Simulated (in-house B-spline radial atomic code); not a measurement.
Whole-atom quantities along the 14-electron series, configuration [Ne] 3s2 3p2. Breit and QED terms are first order and not part of the total energy; the density at the nucleus is averaged over the nuclear charge. Computed with a B-spline radial code for spherical atoms: Dirac-Hartree-Fock, average of the configuration, finite nuclei.

| ion | Z | E/Z² (Eh) | Σ<r²> (bohr²) | n(0)/Z³ (bohr⁻³) | Lamb diamagnetic shielding (ppm) | repulsion over attraction | Breit energy (eV) | self-energy (eV) | vacuum polarisation (eV) | Dirac less non-relativistic energy (Eh) |
| --- | --- | --- | --- | --- | --- | --- | --- | --- | --- | --- |
| Es85+ | 99 | -2.4133 | 0.094657 | 9.8581 | 10296.7 | 0.024976 | 1006.32 | 1250.75 | -335.31 | -3106.1 |
| Fm86+ | 100 | -2.4238 | 0.09205 | 10.362 | 10497.6 | 0.024629 | 1043.41 | 1309.35 | -357.08 | -3261.76 |
| Md87+ | 101 | -2.4346 | 0.089524 | 10.933 | 10704.3 | 0.024285 | 1081.73 | 1370.67 | -380.47 | -3424.68 |
| No88+ | 102 | ? | ? | ? | ? | ? | ? | ? | ? | ? |
| Lr89+ | 103 | ? | ? | ? | ? | ? | ? | ? | ? | ? |
| Rf90+ | 104 | -2.4683 | 0.082399 | 12.825 | 11360.3 | 0.023276 | 1204.34 | 1572.81 | -460.48 | -3958.23 |
| Db91+ | 105 | ? | ? | ? | ? | ? | ? | ? | ? | ? |
| Sg92+ | 106 | -2.4922 | 0.077995 | 14.359 | 11831.9 | 0.022618 | 1293.09 | 1725.33 | -523.81 | -4355.6 |
| Bh93+ | 107 | -2.5046 | 0.07589 | 15.209 | 12079.1 | 0.022294 | 1339.74 | 1807.82 | -558.9 | -4567.88 |
| Hs94+ | 108 | -2.5173 | 0.073844 | 16.151 | 12335 | 0.021971 | 1388.04 | 1893.74 | -596.7 | -4790.08 |

Problem. Fill in the row of No88+.

Solution. E/Z² (Eh): -2.4456; Σ<r²> (bohr²): 0.087075; n(0)/Z³ (bohr⁻³): 11.543; Lamb diamagnetic shielding (ppm): 10917; repulsion over attraction: 0.023945; Breit energy (eV): 1121.3; self-energy (eV): 1434.88; vacuum polarisation (eV): -405.47; Dirac less non-relativistic energy (Eh): -3594.93.

Problem. Fill in the row of Lr89+.

Solution. E/Z² (Eh): -2.4568; Σ<r²> (bohr²): 0.084702; n(0)/Z³ (bohr⁻³): 12.133; Lamb diamagnetic shielding (ppm): 11135; repulsion over attraction: 0.02361; Breit energy (eV): 1162.11; self-energy (eV): 1502.16; vacuum polarisation (eV): -431.91; Dirac less non-relativistic energy (Eh): -3772.34.

Problem. Fill in the row of Db91+.

Solution. E/Z² (Eh): -2.4801; Σ<r²> (bohr²): 0.080164; n(0)/Z³ (bohr⁻³): 13.566; Lamb diamagnetic shielding (ppm): 11592.4; repulsion over attraction: 0.022946; Breit energy (eV): 1247.98; self-energy (eV): 1647.1; vacuum polarisation (eV): -491.06; Dirac less non-relativistic energy (Eh): -4152.52.

Problem. With what power of Z does the column «Breit energy (eV)» change over this range?

Solution. A fit of the logarithm of its size against log Z from Z = 99 to 108 has slope 3.69.

Timing: 20 timed runs behind this needed 0.03 to 0.76 s of wall time each (median 0.19 s), on one thread (processor not recorded).
